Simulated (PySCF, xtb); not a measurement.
C4H12NSi, SMILES N([SiH2])(CC)CC, multiplicity 2. Other conformers were not sampled.

Harmonic wavenumbers (cm⁻¹) from GFN2-xTB in xtb at its own minimum, in rising order: 50, 73, 90, 162, 208, 237, 268, 353, 385, 478, 580, 605, 671, 775, 822, 833, 971, 976, 1068, 1093, 1109, 1122, 1197, 1223, 1269, 1299, 1341, 1367, 1399, 1405, 1487, 1488, 1492, 1498, 1502, 1505, 2249, 2275, 2830, 2889, 2899, 2967, 3026, 3031, 3033, 3036, 3040, 3044.

**Question.** What does PBE0-D3(BJ)/def2-SVP (PySCF 2.14.0) give at its own minimum? (The exact figures need the calculation; the answer reports its results.)

**Answer.** 53, 75, 152, 187, 223, 262, 305, 353, 395, 489, 639, 717, 730, 788, 807, 906, 940, 949, 1087, 1105, 1111, 1144, 1213, 1242, 1297, 1337, 1369, 1375, 1397, 1419, 1454, 1460, 1461, 1473, 1475, 1492, 2158, 2186, 2995, 3024, 3038, 3055, 3057, 3104, 3150, 3153, 3156, 3165. Paired by order, the mean absolute difference is 46 cm⁻¹ and the zero-point energies are 95.4 and 97.4 kcal/mol.
